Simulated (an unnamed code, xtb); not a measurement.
## C3H6OSi: which of two isomers lies lower

Structure I is `O=C/C=C/[SiH3]`, a singlet and structure II is `C=C([SiH3])C=O`, a singlet. Both are isolated molecules in the gas phase, relaxed with B3LYP-D3(BJ)/def2-SVP; each stands in its lowest conformer found.

I (Å):

```yaml
atoms:
  - { symbol: C, position_ang: [-1.3010, 0.9365, 1.2108] }
  - { symbol: C, position_ang: [-0.4757, 0.3530, 0.1298] }
  - { symbol: C, position_ang: [-1.0124, -0.4082, -0.8420] }
  - { symbol: O, position_ang: [-0.8651, 1.6243, 2.1036] }
  - { symbol: Si, position_ang: [-0.0419, -1.1869, -2.2484] }
  - { symbol: H, position_ang: [-2.3942, 0.6879, 1.1414] }
  - { symbol: H, position_ang: [0.5950, 0.5830, 0.1770] }
  - { symbol: H, position_ang: [-2.0989, -0.5786, -0.7971] }
  - { symbol: H, position_ang: [1.3954, -0.8233, -2.1087] }
  - { symbol: H, position_ang: [-0.1978, -2.6702, -2.2095] }
  - { symbol: H, position_ang: [-0.5661, -0.6970, -3.5565] }
```

II (Å):

```xyz
11

C    -0.2831   -0.3505   -0.6196
C     0.0989    0.8330   -0.1060
C     0.6638    0.8629    1.2642
O     1.0348    1.8774    1.8109
Si   -0.0290    2.4919   -1.0072
H    -0.1812   -1.2782   -0.0413
H    -0.7075   -0.4452   -1.6233
H    -0.6178    2.2229   -2.3515
H     1.3188    3.1012   -1.1703
H    -0.9129    3.4252   -0.2576
H     0.7310   -0.1313    1.7809
```

Runs give these differences E(II) − E(I): GFN2-xTB −0.061 eV; HF/STO-3G +0.060 eV (at GFN2-xTB geometries); r2SCAN-D4/def2-SVP −0.054 eV (at GFN2-xTB geometries).

Question: Estimate which is lower in electronic energy at CCSD(T)/def2-SVP + ΔMP2/def2-TZVPP, and by roughly how much.

Answer: The CCSD(T)/def2-SVP + ΔMP2/def2-TZVPP calculation puts structure II lower, by 0.052 eV.

The same difference at several levels:

| level | geometry | E(II) − E(I) (eV) | departure from the last row (eV) | job, with rough time for the two |
| --- | --- | --- | --- | --- |
| GFN2-xTB | GFN2-xTB | −0.061 | −0.009 | optimisation |
| HF/STO-3G | GFN2-xTB | +0.060 | +0.112 | single point, 0.22 s |
| r2SCAN-D4/def2-SVP | GFN2-xTB | −0.054 | −0.002 | single point, 1.9 s |
| B3LYP-D3(BJ)/def2-SVP | B3LYP-D3(BJ)/def2-SVP | −0.070 | −0.018 | optimisation, 23 s |
| HF/def2-SVP | B3LYP-D3(BJ)/def2-SVP | −0.056 | −0.004 | part of the CCSD(T) run |
| MP2/def2-SVP | B3LYP-D3(BJ)/def2-SVP | −0.089 | −0.037 | part of the CCSD(T) run |
| CCSD(T)/def2-SVP | B3LYP-D3(BJ)/def2-SVP | −0.086 | −0.034 | single point |
| CCSD(T)/def2-SVP + ΔMP2/def2-TZVPP | B3LYP-D3(BJ)/def2-SVP | −0.052 |  | single point, 18 s |

As drawn, both hold the same kinds of bond in the same numbers.

HF/STO-3G puts the two in the other order. The largest departure from CCSD(T)/def2-SVP + ΔMP2/def2-TZVPP is that of HF/STO-3G, 0.112 eV. The last row adds to CCSD(T) the change of the MP2 difference between the two basis sets, here +0.034 eV.

With harmonic frequencies from B3LYP-D3(BJ)/def2-SVP (ideal gas, rigid rotor, one conformer each, 298.15 K, 1 atm): the zero-point term adds +0.007 eV; ΔH is −0.052 and ΔG −0.032 eV.

The correlated steps freeze 9 core orbitals. Codes used: unnamed code, xtb 6.7.1; the last row on 2 threads of Intel(R) Xeon(R) 6975P-C (Granite Rapids) on a shared host.
